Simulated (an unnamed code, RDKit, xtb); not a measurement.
System: C3Si, charge 0, multiplicity 1. SMILES: [si-2]1[c+]2[C][c+]12

Atoms: Si1, C2, C3, C4. Bonds: Si1-C2, Si1-C3, C2-C3, C2-C4, C3-C4.

Optimised bond lengths (Å) and angles (degrees) at several levels: GFN-FF with xtb; MMFF94 with RDKit; GFN1-xTB with xtb; HF/def2-TZVP with the unnamed code; r2SCAN/def2-TZVP with the unnamed code; B3LYP-D3(BJ)/def2-TZVP with the unnamed code; PBE0/def2-TZVP with the unnamed code.

| coordinate | GFN-FF | MMFF94 | GFN1-xTB | HF/def2-TZVP | r2SCAN/def2-TZVP | B3LYP-D3(BJ)/def2-TZVP | PBE0/def2-TZVP |
|---|---|---|---|---|---|---|---|
| Si1-C2 | 1.805 | 1.796 | 1.879 | 1.812 | [?] | 1.838 | 1.833 |
| C2-C3 | 1.380 | 1.475 | 1.498 | 1.438 | [?] | 1.467 | 1.463 |
| C2-C4 | 1.359 | 1.398 | 1.404 | 1.414 | [?] | 1.430 | 1.429 |
| C2-Si1-C3 | 44.9 | 48.5 | 47.0 | 46.8 | [?] | 47.0 | 47.0 |
| Si1-C2-C3 | 67.5 | 65.8 | 66.5 | 66.6 | [?] | 66.5 | 66.5 |

Q: Fill in the missing entries.

A: 
- Si1-C2, r2SCAN/def2-TZVP: 1.839
- C2-C3, r2SCAN/def2-TZVP: 1.472
- C2-C4, r2SCAN/def2-TZVP: 1.435
- C2-Si1-C3, r2SCAN/def2-TZVP: 47.2
- Si1-C2-C3, r2SCAN/def2-TZVP: 66.4
